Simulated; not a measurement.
Results of a calculation; reference values are marked as such.
Species: the mendelevium ion Md4+. Configuration: [Rn] 5f11 (the NIST ground configuration).

Level of theory: Dirac Kohn-Sham, BLYP, spin-unpolarised, spherical densities, point nucleus; open shells fill j = l - 1/2 first (a radial shooting solver on a logarithmic mesh with Libxc functionals).

Energy parts (eV):
part                       energy
total                  -975700.27
kinetic                1275903.20
electron-nucleus      -2590069.37
Hartree                 354046.92
exchange-correlation    -15581.03

Orbitals (lengths in bohr, moments of r in powers of bohr):
\begin{tabular}{lrrr}
orbital & occ. & eigenvalue (eV) & <1/r> \\ \hline
1s1/2 & 2 & -146301.9 & 148.2 \\
2s1/2 & 2 & -28381.12 & 38.28 \\
2p1/2 & 2 & -27428.44 & 38.06 \\
2p3/2 & 4 & -21257.01 & 25.41 \\
3s1/2 & 2 & -7403.121 & 13.71 \\
3p1/2 & 2 & -6974.020 & 13.57 \\
3p3/2 & 4 & -5517.250 & 10.21 \\
3d3/2 & 4 & -4871.549 & 10.11 \\
3d5/2 & 6 & -4594.562 & 9.509 \\
4s1/2 & 2 & -2018.045 & 5.870 \\
4p1/2 & 2 & -1820.348 & 5.743 \\
4p3/2 & 4 & -1423.048 & 4.593 \\
4d3/2 & 4 & -1119.540 & 4.421 \\
4d5/2 & 6 & -1049.609 & 4.209 \\
4f5/2 & 6 & -649.6336 & 3.973 \\
4f7/2 & 8 & -630.0892 & 3.894 \\
5s1/2 & 2 & -502.1971 & 2.669 \\
5p1/2 & 2 & -420.4443 & 2.551 \\
5p3/2 & 4 & -316.3260 & 2.109 \\
5d3/2 & 4 & -198.7110 & 1.892 \\
5d5/2 & 6 & -183.3267 & 1.807 \\
5f5/2 & 6 & -53.2515 & 1.332 \\
5f7/2 & 5 & -50.8661 & 1.296 \\
6s1/2 & 2 & -107.1984 & 1.129 \\
6p1/2 & 2 & -81.9491 & 1.013 \\
6p3/2 & 4 & -64.1708 & 0.8317 \\
\end{tabular}

The highest occupied level is 5f7/2 at -50.866 eV. For comparison, the ionisation energy in NIST's Atomic Spectra Database is 54 eV (theoretical). In exact Kohn-Sham theory the highest level is minus the ionisation energy, but local and semilocal functionals leave it too shallow, through self-interaction and a potential that decays too fast; potentials with the right tail come closer.

Beside tabulated values, note that spin-unpolarised runs miss the spin-polarisation part of the exchange energy of open shells.

Timing: the run behind this took 0.2 s of wall time on one thread (processor not recorded).
